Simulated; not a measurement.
Values are calculated unless marked as measured or tabulated.
Trend from Mn+ to Bh+: ionisation energy by Delta-SCF between NIST ground configurations, and size. Code: a radial shooting solver on a logarithmic mesh with Libxc functionals. Model: Dirac Kohn-Sham, LDA (Slater exchange, Perdew-Wang correlation), spin-unpolarised, spherical densities, finite nucleus; open shells are shared between the two j in proportion to 2j + 1; Fermi nuclear charge, rms radius of each element as measured or else 0.836 A^(1/3) + 0.57 fm.

| species | configuration | IE (eV) | NIST (eV) | kind | -e(HOMO) (eV) | outermost | <r> outermost (bohr) |
|---|---|---|---|---|---|---|---|
| Mn+ | [Ar] 3d5 4s1 | 15.870 | 15.640 | exp. | 12.162 (4s1/2) | 4s1/2 | 2.78 |
| Tc+ | [Kr] 4d5 5s1 | 15.195 | 15.260 | semi-emp. | 11.717 (5s1/2) | 5s1/2 | 3.01 |
| Re+ | [Xe] 4f14 5d5 6s1 | 16.667 | 16.6 | semi-emp. | 12.841 (5d5/2) | 6s1/2 | 2.85 |
| Bh+ | [Rn] 5f14 6d4 7s2 | 19.119 | 17.5 | semi-emp. | 12.562 (6d5/2) | 7s1/2 | 2.69 |

Reference values: NIST Atomic Spectra Database (exp. = measured, semi-emp. = semi-empirical, theory = theoretical value adopted there). Spin polarisation and multiplet splitting are left out, so open shells lie too high by an amount that depends on their filling. Sharing an open shell by 2j + 1 raises it above the true ground level by a part of the spin-orbit splitting, which enters the differences from NIST.

Beside tabulated values, note that spin-unpolarised runs miss the spin-polarisation part of the exchange energy of open shells.

Timing: 8 timed runs behind this took 0.08 to 0.22 s of wall time each (median 0.15 s), on one thread (processor not recorded).
